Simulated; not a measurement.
## Ligand exchange: GeH2(CH3)F + NaSH → GeH2(CH3)(SH) + NaF

Species: GeH2(CH3)F, singlet; NaSH `[Na][SH]`, singlet; GeH2(CH3)(SH), singlet; NaF, singlet. The partners trade F for SH: Ge–F and Na–SH bonds give way to Ge–SH and Na–F.

Shapes, held fixed at every level: PBE0-D4/def2-TZVP. Flexible molecules stand in one conformer, not always the lowest. Programs: an electronic-structure code. The zero-point and thermal change to 298 K, harmonic and unscaled (PBE0-D4/def2-TZVP), is +1.8 kJ/mol.

| level | kind | ΔH(298 K) (kJ/mol) | less CCSD(T)/def2-TZVPP | core time (sum over the molecules) |
| --- | --- | --- | --- | --- |
| SPW92/def2-TZVPP | LDA | +11.3 | -6.3 | 5.1 s |
| PBE-D4/def2-TZVPP | GGA | +8.6 | -9.0 | 10 s |
| B3LYP-D4/def2-TZVPP | global hybrid | +13.7 | -3.9 | 16 s |
| BHLYP-D4/def2-TZVPP | global hybrid | +20.1 | +2.5 | 12 s |
| r2SCAN0-D4/def2-TZVPP | global hybrid | +17.1 | -0.5 | 21 s |
| CCSD/def2-TZVPP | coupled cluster or CI | +19.5 | +1.9 | – |
| CCSD(T)/def2-TZVPP | coupled cluster or CI | +17.6 | 0.0 | 2 min |

The highest level, CCSD(T)/def2-TZVPP, gives ΔH(298 K) = +17.6 kJ/mol; the levels span +8.6 to +20.1. The column of differences is taken from that level and isn't an error. No measured value is set beside it here. Relativity is left out for Ge unless named. Correlated rows may include outer-core shells of Ge, Na, which these sets cover unevenly. Core time is wall time times threads, on shared x86 and Arm servers, and rough.

Time and hardware: 28 timed runs behind this (inputs of 2 to 9 atoms) took 0.2 to 91 s of wall time each (median 1.6 s), on 2 threads of AMD EPYC 7R13 (where recorded), plus one NVIDIA H100 GPU for one of the runs. Some hosts and some GPUs were shared, and the program was a development build.
